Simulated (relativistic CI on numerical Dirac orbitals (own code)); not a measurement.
# Line list: Electric-dipole lines, Fm74+

Computed by Dirac-Coulomb-Breit CI, orbitals from a KLI potential per configuration, a model potential for QED, unscaled Slater integrals (own radial code, finite nucleus).

Configuration list (outside the closed core [Ne]): 3s²3p⁶3d⁸, 3s²3p⁵3d⁹, 3s²3p⁴3d¹⁰, 3s3p⁶3d⁹, 3p⁶3d¹⁰, 3s3p⁵3d¹⁰, 3s²3p⁶3d⁷4s, 3s²3p⁶3d⁷4p, 3s²3p⁴3d⁹4s, 3s²3p⁶3d⁷4d, 3s²3p⁵3d⁸4s, 3s²3p⁶3d⁷4f, 3s²3p⁴3d⁹4p, 3s²3p⁴3d⁹4d, 3s²3p⁵3d⁸4p, 3s²3p⁶3d⁶4s², 3s3p⁵3d⁹4s, 3s²3p⁶3d⁶4s4p, 3s²3p⁵3d⁸4d, 3s3p⁵3d⁹4p, 3s²3p⁶3d⁷5s, 3s²3p⁵3d⁸4f, 3s²3p⁶3d⁶4s4d, 3s²3p⁶3d⁶4p², 3s3p⁶3d⁸4s, 3s²3p⁵3d⁷4s², 3s3p⁵3d⁹4d, 3s²3p⁶3d⁷5p, 3s²3p⁶3d⁶4p4d, 3p⁶3d⁹4s, 3s²3p⁶3d⁷5d, 3s²3p⁵3d⁷4s4p, 3s3p⁶3d⁸4p, 3s²3p⁶3d⁷5f, 3s²3p⁶3d⁷5g, 3p⁶3d⁹4p. Levels of other configurations are missing.

```csv
λ vac (Å),Lower,Upper,A (s⁻¹),E lower (10³ cm⁻¹),E upper (10³ cm⁻¹)
2.6443,3s²3p⁶3d⁸ ³F4 [1],3s²3p⁶3d⁷4f ³G°5 [385],8.31e+14,0.0,37817.5
2.6489,3s²3p⁶3d⁸ ¹D2 [2],3s²3p⁶3d⁷4f ¹F°3 [392],9.59e+14,113.1,37864.1
2.6509,3s²3p⁶3d⁸ ³F4 [1],3s²3p⁶3d⁷4f ³F°4 [364],3.94e+14,0.0,37723.2
2.6529,3s²3p⁶3d⁸ ³F4 [1],3s²3p⁶3d⁷4f ³G°5 [357],2.36e+14,0.0,37695.1
2.6567,3s²3p⁶3d⁸ ¹D2 [2],3s²3p⁶3d⁷4f ¹D°2 [372],3.93e+14,113.1,37754.0
2.6569,3s²3p⁶3d⁸ ³F4 [1],3s²3p⁶3d⁷4f ³F°4 [345],4.02e+14,0.0,37637.5
2.6618,3s²3p⁶3d⁸ ¹D2 [2],3s²3p⁶3d⁷4f ³D°2 [354],2.34e+14,113.1,37681.4
2.6640,3s²3p⁶3d⁸ ¹D2 [2],3s²3p⁶3d⁷4f ³P°1 [347],5.66e+14,113.1,37650.8
2.6665,3s²3p⁶3d⁸ ³F4 [1],3s²3p⁶3d⁷4f ³D°3 [333],3.02e+14,0.0,37502.9
2.9304,3s²3p⁶3d⁸ ³F4 [1],3s²3p⁵3d⁸4s ³D°3 [132],5.87e+13,0.0,34124.9
2.9594,3s²3p⁶3d⁸ ³F4 [1],3s²3p⁵3d⁸4s ³F°4 [123],6.14e+13,0.0,33791.1
2.9652,3s²3p⁶3d⁸ ¹G4 [6],3s²3p⁵3d⁸4s ¹H°5 [231],9.40e+13,2423.7,36148.8
2.9758,3s²3p⁶3d⁸ ¹D2 [2],3s²3p⁵3d⁸4s ³D°3 [121],7.80e+13,113.1,33718.0
2.9791,3s²3p⁶3d⁸ ³F4 [1],3s²3p⁵3d⁸4s ³G°5 [117],9.58e+13,0.0,33566.8
3.0563,3s²3p⁶3d⁸ ³F4 [1],3s²3p⁶3d⁷4p ³F°4 [95],6.24e+13,0.0,32719.4
3.2452,3s²3p⁶3d⁸ ³F4 [1],3s²3p⁶3d⁷4p ³G°5 [71],4.48e+13,0.0,30814.3
6.0893,3s²3p⁵3d⁹ ³F°3 [16],3s²3p⁴3d¹⁰ ¹D2 [29],6.63e+13,9231.2,25653.6
6.1257,3s²3p⁶3d⁸ ¹G4 [6],3s²3p⁵3d⁹ ³F°3 [21],4.69e+13,2423.7,18748.4
6.6255,3s²3p⁵3d⁹ ³F°4 [10],3s3p⁶3d⁹ ³D3 [24],4.75e+13,6684.5,21777.6
14.191,3s²3p⁶3d⁷4s ⁵F5 [30],3s²3p⁵3d⁸4s ³F°4 [126],8.76e+12,27024.0,34070.9
14.292,3s²3p⁶3d⁸ ³F4 [1],3s²3p⁵3d⁹ ³D°3 [12],6.86e+12,0.0,6997.1
14.690,3s²3p⁶3d⁸ ¹G4 [6],3s²3p⁵3d⁹ ³F°3 [16],4.17e+12,2423.7,9231.2
14.941,3s²3p⁶3d⁸ ¹D2 [2],3s²3p⁵3d⁹ ¹D°2 [11],3.69e+12,113.1,6805.9
16.366,3s²3p⁶3d⁷4p ³G°5 [37],3s²3p⁶3d⁷4d ³H6 [139],8.30e+12,28361.0,34471.1
16.429,3s²3p⁶3d⁷4p ³I°6 [70],3s²3p⁶3d⁷4d ³K7 [260],8.68e+12,30785.0,36871.8
17.699,3s²3p⁶3d⁷4s ⁵F4 [44],3s²3p⁶3d⁷4p ⁵G°5 [151],7.33e+12,29307.5,34957.6
17.709,3s²3p⁶3d⁷4s ⁵F5 [30],3s²3p⁶3d⁷4p ⁵G°6 [92],7.28e+12,27024.0,32670.7
17.714,3s²3p⁶3d⁷4s ³D3 [34],3s²3p⁶3d⁷4p ³F°4 [100],6.78e+12,27295.1,32940.4
17.725,3s²3p⁶3d⁷4s ⁵F5 [46],3s²3p⁶3d⁷4p ⁵G°6 [157],7.28e+12,29371.5,35013.3
17.783,3s²3p⁶3d⁷4s ³H6 [51],3s²3p⁶3d⁷4p ³I°7 [165],7.37e+12,29467.1,35090.6
```

Terms are leading LS components. Brackets give the number of a level in order of energy, since labels repeat. The list gives strong lines, with weight on those to low levels, without lines whose two gauges differ by over a factor of 2.5, among the lowest 400 of 7795 levels, so that lines to higher ones, which can be the strongest, are missing. Levels whose partners in the same complex of configurations lie outside the list can be far off, and so can their lines. Rates are taken at the computed energies, electric ones in the length gauge.

At this charge energies of transitions that change n are usually good to better than 1 %, and those within a shell (Δn = 0) to a few per cent.

LS names give the leading component of a level, which can be under half, so a name can repeat, a term be missing and a line seem to break the LS rules.

Timing: the run behind this took 6.7 s (wall time) on one thread (processor not recorded).
